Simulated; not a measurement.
C$_{5}$H$_{15}$FOSiSn, SMILES `C[O][Sn]([CH3])([F])[Si](C)(C)C`. Total charge 0; spin multiplicity 1. Correlated methods include outer-core shells of Sn, which these sets cover unevenly. Sn takes the def2 core potential.

Cartesian coordinates in Å:
```
C 3.004 -0.520 -0.160
O 2.136 -1.414 0.481
Sn 0.371 -0.834 1.139
C -0.335 -2.583 2.115
F 0.821 0.378 2.597
Si -0.829 0.727 -0.535
C 0.127 2.335 -0.529
C -0.820 -0.071 -2.230
C -2.582 0.992 0.071
H 2.566 -0.083 -1.071
H 3.313 0.306 0.493
H 3.905 -1.063 -0.462
H -1.143 -2.327 2.800
H -0.692 -3.311 1.386
H 0.499 -3.008 2.673
H 1.137 2.199 -0.920
H -0.381 3.080 -1.151
H 0.210 2.733 0.485
H -1.288 0.595 -2.961
H -1.373 -1.013 -2.233
H 0.199 -0.278 -2.566
H -2.591 1.426 1.073
H -3.145 0.056 0.100
H -3.110 1.680 -0.598
```

Task: Give the diagnostics of a CCSD(T)/def2-TZVPP run (frozen core). (Best estimate.)

Result: the program gave: T1 = 0.0125, largest single amplitude 0.015, largest double 0.016, (T) share of the correlation energy 3.6 %, 9 CCSD cycles. The RHF solution is stable towards an unrestricted one. T1 lies under the customary mark of 0.02 for closed shells.
